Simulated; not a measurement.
`BB[SiH2]O` + H₂ → `BB[SiH3]` + H₂O at 700 K and 1 bar (hydrogenolysis of the Si–O bond).

Program: an electronic-structure code. Geometries: PBE0-D4/def2-TZVP. ΔE: electronic, gas phase. CBS: MP2 limit from def2 TZ/QZ plus the TZ coupled-cluster correction, frozen cores. This one scheme is used for every species. Each species was taken in one conformer, which may not be the lowest. Close contacts that the SMILES don't draw, and that count in the energies: H···B 1.34 Å in `BB[SiH2]O`.

| species | CCSD(T)/CBS energy (Eh) | H − E (kJ/mol) | S (J/(mol·K)) |
| --- | --- | --- | --- |
| `BB[SiH2]O` | -417.43624 | 245.4 | 445.9 |
| H₂ | -1.17544 | 46.8 | 155.3 |
| `BB[SiH3]` | -342.20223 | 214.0 | 417.5 |
| H₂O | -76.37941 | 80.5 | 218.4 |

H − E and S are ideal-gas, rigid-rotor, harmonic terms from PBE0-D4/def2-TZVP, for one conformer and one mirror image of each species. For small species the MP2-based limit differs from directly extrapolated CCSD(T) by up to some mEh (0.8 for H₂); such offsets cancel only in part. 1 Eh = 2625.50 kJ/mol, R = 8.31446 J/(mol·K).

By hand: ΔE, ΔH, ΔS and ΔG.

ΔE = (-342.20223) + (-76.37941) − (-417.43624) − (-1.17544) = 0.03004 Eh = 78.9 kJ/mol. Δ(H − E) = 214.0 + 80.5 − 245.4 − 46.8 = 2.3, so ΔH = 81.2 kJ/mol. ΔS = 417.5 + 218.4 − 445.9 − 155.3 = 34.7 J/(mol·K). ΔG = 81.2 − 700 × (34.7)/1000 = 56.9 kJ/mol.

By hand: the equilibrium constant, and the temperature at which ΔG would vanish if ΔH and ΔS stayed fixed.

log₁₀ K = −ΔG/(RT ln 10) = -4.2. ΔG = 0 at ΔH/ΔS = 2340 K.

ΔH outweighs TΔS. A doubt of 5 kJ/mol in ΔE shifts log₁₀ K by 0.4 here. Other conformers and mirror images would add mixing entropy, several J/(mol·K) or more a flexible species. These are equilibria of isolated gas molecules and say nothing of rates. Largest T1 diagnostic: 0.015 (customary marks: 0.02 for closed shells, 0.045 for open ones).

Wall times of runs on species here (2 to 10 atoms): PBE0-D4/def2-TZVP relaxation (4 runs), 0.15 to 35 s each; PBE0-D4/def2-TZVP vibrational analysis (4 runs), 0.15 s to 1.9 min each. They ran on 2 threads of Arm Neoverse V2 or Intel Xeon Platinum 8581C (where recorded). Some hosts were shared, and the program was a development build.
